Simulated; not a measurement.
The structure below was handed to an optimiser as a first guess. C3H10Ga2 (intended: SMILES [CH3][GaH][C@@H](C)[GaH2]), flat 2D drawing with 0.05 A of noise.

```xyz
15

C     -2.6768    -0.2276     0.0236
Ga    -1.1525     0.5764    -0.0629
C      0.5050    -0.5494    -0.0595
C      1.4583     1.3299    -0.0162
Ga     2.0920    -1.2583    -0.0269
H     -2.1897    -1.3304    -0.0622
H     -3.4021     0.6566     0.0419
H     -3.6691    -0.8622     0.0795
H     -1.3220     2.0697     0.0037
H     -0.1432    -1.3749    -0.0279
H      2.3722     0.6947    -0.0050
H      0.5456     1.8196     0.1385
H      2.0635     2.1766     0.0039
H      3.5244    -0.7624    -0.0516
H      1.9944    -2.9582     0.0210
```
Charge 0, spin multiplicity 1.

Question: Does this structure survive relaxation with PBE0/def2-TZVP, restricted, and what comes out?

Answer: After 39 energy evaluations the energy has fallen by 293.5 kcal/mol and the intended bonds are there. The end point (C1): minimum.

Final geometry:
Bond lengths (Å): C1–Ga2 1.970, C1–H6 1.091, C1–H7 1.094, C1–H8 1.094, Ga2–C3 1.980, Ga2–H9 1.580, C3–C4 1.531, C3–Ga5 1.964, C3–H10 1.102, C4–H11 1.095, C4–H12 1.093, C4–H13 1.095, Ga5–H14 1.575, Ga5–H15 1.575; angles (°): Ga2–C1–H6 112.6, Ga2–C1–H7 110.2, Ga2–C1–H8 110.0, H6–C1–H7 108.7, H6–C1–H8 108.4, H7–C1–H8 106.7, C1–Ga2–C3 121.7, C1–Ga2–H9 120.4, C3–Ga2–H9 117.9, Ga2–C3–C4 114.2, Ga2–C3–Ga5 109.4, Ga2–C3–H10 101.8, C4–C3–Ga5 114.9, C4–C3–H10 112.3, Ga5–C3–H10 103.0, C3–C4–H11 112.5, C3–C4–H12 111.3, C3–C4–H13 112.6, H11–C4–H12 106.7, H11–C4–H13 106.8, H12–C4–H13 106.6, C3–Ga5–H14 119.9, C3–Ga5–H15 120.2, H14–Ga5–H15 119.8.

Bonds are judged by distance (1.2 times the sum of covalent radii, 1.32 for bridging hydrogen, 1.5 where pieces are held stiffly; atoms across a flat four-ring of two O, N, S or halogen bridges, and doubly bridged s-block atoms, are not joined).
